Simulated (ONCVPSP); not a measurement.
**PBE ONCV dataset for Fe, scalar-relativistic all-electron reference.**

- Element: Fe
- Generator: ONCVPSP 4.0.1
- Type: optimised norm-conserving Vanderbilt (ONCV)
- Functional: PBE
- Relativity: scalar-relativistic
- Frozen core: [Ar]
- Valence charge: 8
- Reference configuration: 3d6 4s1.75 4p0.25
- Partial waves: 4s: rc 1.80 bohr, ncon 4, nbas 8, qcut 3.4 1/bohr, 2 projectors, debl 0.8 Ha; 4p: rc 3.65 bohr, ncon 4, nbas 7, qcut 2 1/bohr, 1 projector; 3d: rc 0.90 bohr, ncon 3, nbas 7, qcut 9 1/bohr, 2 projectors, debl 1.9 Ha
- Local potential: polynomial inside 0.75 bohr (lpopt 4, dvloc0 6 Ha)
- Core correction: Teter function, fcfact 3.25, rcfact 1.25

Question: Does this generation succeed?

Answer: No. ONCVPSP 4.0.1 stopped with "optimize: ERROR ps0norm > uunorm, code will stop": the continuity conditions at rc already need more norm inside rc than the all-electron wave has, so norm conservation cannot be met. It happened in the s channel.

Timing: the ONCVPSP run behind this lasted 0.26 s of wall time on one thread (processor not recorded).
